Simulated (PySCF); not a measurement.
Geometry (Å), X unknown:
```csv
atom,x,y,z
X1,-1.19,0.01,-1.20
N2,-1.47,-0.02,1.24
C3,-1.82,-0.03,2.34
C4,-2.28,-0.05,3.71
H5,-3.38,-0.05,3.73
H6,-1.91,0.83,4.24
H7,-1.91,-0.96,4.21
F8,-1.09,0.02,-3.12
N9,1.25,0.01,-1.47
C10,2.35,0.02,-1.80
C11,3.73,0.05,-2.24
H12,3.76,0.08,-3.34
H13,4.25,-0.86,-1.89
H14,4.23,0.93,-1.83
F15,-3.12,0.01,-1.09
F16,-0.71,1.82,-0.70
F17,-0.72,-1.82,-0.73
```

Total charge 0, multiplicity 1, PBE0-D3(BJ)/def2-SVP geometry.

GIAO shieldings of the other atoms, PBE0, x2c-TZVPall-2c with free s on X and pcSseg-1 elsewhere, two-component X2C with screened spin–orbit coupling, gas phase (PySCF).

| atoms | spin-free (ppm) | with spin–orbit (ppm) |
| --- | --- | --- |
| F8/F15 | 75.3 | 70.5 |
| F16/F17 | 93.0 | 89.1 |
| N2/N9 | 4.1 | 0.1 |
| C3/C10 | 63.3 | 63.0 |
| C4/C11 | 182.9 | 183.5 |
| H5/H6/H7/H12/H13/H14 | 29.18 | 29.21 |

The difference holds spin–orbit coupling and the nuclei's own spin-dependent field terms, which count from fluorine on.

Question: What is X, and roughly what is its own shielding with spin–orbit coupling?

Answer: X is hafnium (Hf); σ = 8545 ppm at X1. The compound is cis-Hf(NCMe)2F4 (CC#[N]->[Hf]([F])([F])([F])([F])<-[N]#CC, C4H6F4HfN2).

Of two timed runs behind this (inputs of 17 atoms), the shorter needed 5.6 min of wall time and the longer 23 min, on one thread of Arm Neoverse V2. The hosts were shared, so the times are rough.
